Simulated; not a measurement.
Tuning the range parameter of LC-ωPBE so that −HOMO meets the ionisation energy; basis def2-SVP. System: methyldiphenylsulfonium nonaflate, `C[S+](c1ccccc1)c1ccccc1.O=S(=O)([O-])C(F)(F)C(F)(F)C(F)(F)C(F)(F)F`. Charge 0, multiplicity 1. Geometry: r2SCAN-D4/def2-SVP. The ionised state is a doublet.

Geometry of the singlet:

```xyz
44

C    -1.8055   -1.3078    1.5845
S    -0.3696   -1.0079    0.5236
C     0.8249   -0.3156    1.6536
C     1.0654   -0.8076    2.9435
C     1.9885   -0.1432    3.7529
C     2.6456    0.9995    3.2794
C     2.3815    1.4881    1.9970
C     1.4621    0.8343    1.1724
C     0.1791   -2.6914    0.1874
C     1.3019   -3.2980    0.7566
C     1.6409   -4.5930    0.3500
C     0.8697   -5.2587   -0.6070
C    -0.2387   -4.6268   -1.1820
C    -0.5859   -3.3293   -0.8010
H    -1.5507   -2.0069    2.3910
H    -2.5767   -1.6980    0.9079
H    -2.1048   -0.3122    1.9366
H     0.5465   -1.6946    3.3170
H     2.1890   -0.5155    4.7614
H     3.3618    1.5181    3.9229
H     2.8797    2.3917    1.6353
H     1.2126    1.2197    0.1806
H     1.9156   -2.7731    1.4922
H     2.5190   -5.0788    0.7856
H     1.1427   -6.2711   -0.9173
H    -0.8304   -5.1370   -1.9471
H    -1.4257   -2.7992   -1.2660
O    -3.6332    1.5792   -1.4667
S    -2.4375    0.8289   -1.0861
O    -1.7590    1.2603    0.1750
O    -2.5114   -0.6547   -1.2293
C    -1.1678    1.2708   -2.3885
F     0.0514    0.8025   -2.0042
F    -1.4976    0.6575   -3.5400
C    -1.0086    2.7716   -2.7309
F    -2.1144    3.1970   -3.3564
F     0.0373    2.8650   -3.5972
C    -0.7110    3.7354   -1.5566
F    -1.8226    3.9349   -0.8430
F     0.2561    3.2140   -0.7641
C    -0.1943    5.1251   -2.0158
F    -0.2242    5.9560   -0.9715
F     1.0613    5.0470   -2.4535
F    -0.9630    5.6238   -2.9822
```

Single mean-field runs in def2-SVP are fitted with def2-universal-jkfit.

```
ω (1/bohr)  HOMO (eV)  LUMO (eV)  vertical IE (eV)  HOMO + IE (eV)
       0.1      -6.74      -1.38              8.26            1.52
      0.15      -7.36      -0.90              8.43            1.07
       0.2      -7.93      -0.54              8.60            0.67
```

Q: Estimate the row for 0.3 bohr⁻¹.

A: 
```tsv
ω (1/bohr)	HOMO (eV)	LUMO (eV)	vertical IE (eV)	HOMO + IE (eV)
0.3	-8.89	-0.12	8.97	0.08
```

Q: Where does the tuning condition hold?

A: Not within the range that was run.

Run times: 8 timed runs behind this (inputs of 44 atoms) took 6.5 to 27 s of wall time each (median 12 s), on one NVIDIA H100 GPU, with 2 threads of AMD EPYC 7R13. Launch command: `dft run in.yaml --threads 2 --pin off --events-out ev --progress --plain --max-ram 22528MiB --backend cuda --devices 0, --max-vram 18GiB`. The hosts and some GPUs were shared with other jobs. The program was a development build.
